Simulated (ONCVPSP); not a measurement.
**Varying the ONCV potential for U (Z = 92)**

Base potential:

```
Element                 : U (Z = 92)
Generator               : ONCVPSP 4.0.1
Type                    : optimised norm-conserving Vanderbilt (ONCV)
Functional              : PBE
Relativity              : scalar-relativistic
Frozen core             : [Xe] 4f14 5d10
Valence charge          : 14
Reference configuration : 5f3 6s2 6p6 6d1 7s2
Partial waves           : 6s+7s: rc 2.50 bohr, ncon 4, nbas 8, qcut 3.6 1/bohr, 2 projectors; 6p: rc 2.85 bohr, ncon 4, nbas 8, qcut 5.1 1/bohr, 2 projectors, debl 3.2 Ha; 6d: rc 3.45 bohr, ncon 4, nbas 8, qcut 5.5 1/bohr, 2 projectors, debl 1.5 Ha; 5f: rc 1.75 bohr, ncon 3, nbas 8, qcut 11.6 1/bohr, 2 projectors, debl 0.9 Ha
Local potential         : polynomial inside 1.30 bohr (lpopt 1, dvloc0 0 Ha)
Core correction         : Teter function, fcfact 6, rcfact 1.6
```

Cutoffs, loose and tight: the cutoffs (Ha) at which the residual kinetic energy of the hardest occupied pseudo-wave falls to 1 and 0.1 mHa per electron. They do not see the model core or the augmentation charge, which bear on the density cutoff. Test errors are all-electron minus pseudo excitation energies from the reference, over the configurations 5f3 6s2 6p6 6d1 7s1; 5f3 6s2 6p6 6d1 7s0; 5f3 6s2 6p6 6d0 7s0; 5f3 6s2 6p6 6d1.5 7s1.5. A dash means not determined; rows that change the core or the reference have their own tests. The largest error is taken over the tests solved by every variant that gives reliable tests at all: 5f3 6s2 6p6 6d1 7s0; 5f3 6s2 6p6 6d1 7s1; 5f3 6s2 6p6 6d1.5 7s1.5.

A true bound ghost makes a file unfit for plane-wave use even where its test errors are small: the radial tests pick states by their node count and pass the ghost by.

| change | outcome | cutoff, loose | cutoff, tight | bound ghosts | GHOST(+) flags above zero | largest test error (meV) |
| --- | --- | --- | --- | --- | --- | --- |
| base | generated | 42 Ha | 49 Ha | s | p, d | -34 |
| d: qcut 7.6 | failed: ERROR pspot: first pseudo wave function has node, program will stop | – | – | – | – | – |
| p: nproj 1 | generated | 42 Ha | 49 Ha | s, p | d | -33 |
| f: ncon 4, nbas 9 | generated | 43 Ha | 50 Ha | s | p, d | -34 |
| s: rc 1.74 | generated | 54 Ha | 63 Ha | none | s, p, d | -29 |

Question: What comes out with this change to the base: s: qcut 2.3; p: qcut 3.2; d: qcut 3.5; f: qcut 7.4?

Answer: outcome: generated; cutoff, loose: 27 Ha; cutoff, tight: 94 Ha; bound ghosts: s; GHOST(+) flags above zero: p, d; largest test error (meV): -35.

Question: What comes out with this change to the base: functional LDA (Perdew-Zunger)?

Answer: outcome: generated; cutoff, loose: 43 Ha; cutoff, tight: 49 Ha; bound ghosts: s; GHOST(+) flags above zero: p, d; largest test error (meV): -18.

Question: What comes out with this change to the base: core correction Teter function, fcfact 6, rcfact 1.82?

Answer: outcome: generated; cutoff, loose: 42 Ha; cutoff, tight: 49 Ha; bound ghosts: s; GHOST(+) flags above zero: p, d; largest test error (meV): -108.

Time and hardware: 8 timed runs behind this (1 unconverged or failed) lasted 1.5 to 6.9 s of wall time each (median 6.2 s), on one thread (processor not recorded).
